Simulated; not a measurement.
```yaml
crystal:
  periodic: [false, false, false]
  atoms:
    - {symbol: Al, position_ang: [1.662755, 1.176515, 0.690442]}
    - {symbol: Si, position_ang: [-1.857107, 0.832619, 0.444219]}
    - {symbol: Si, position_ang: [-0.049406, -0.463043, 1.312019]}
    - {symbol: Si, position_ang: [1.299819, -1.180159, -0.654375]}
    - {symbol: Si, position_ang: [-1.038214, -1.252643, -0.720148]}
    - {symbol: Si, position_ang: [-0.017836, 0.886700, -1.072147]}
basis:
  gaussian: {orbitals: cc-pVTZ-PP}
total_charge: 1
hamiltonian: {xc: {name: PBEsol}}
scf: {lower_state_search: light}
output: {forces: true}
```

```sh
$ dft run in.yaml --threads 4 --pin off --events-out ev --progress --plain --max-ram 4787MiB
```

Shortened log:

```
Functional definition: PBEsol
Error: [file] the basis set cc-pVTZ-PP has no functions for Al
```

In this input the basis set is misnamed or doesn't suit the job. The input was rejected before any iteration.

Time and hardware: the calculation behind this (6 atoms in its input) lasted 0.05 s of wall time on 4 threads of AMD EPYC 9B14. The host was shared with other jobs. The program was a development build.
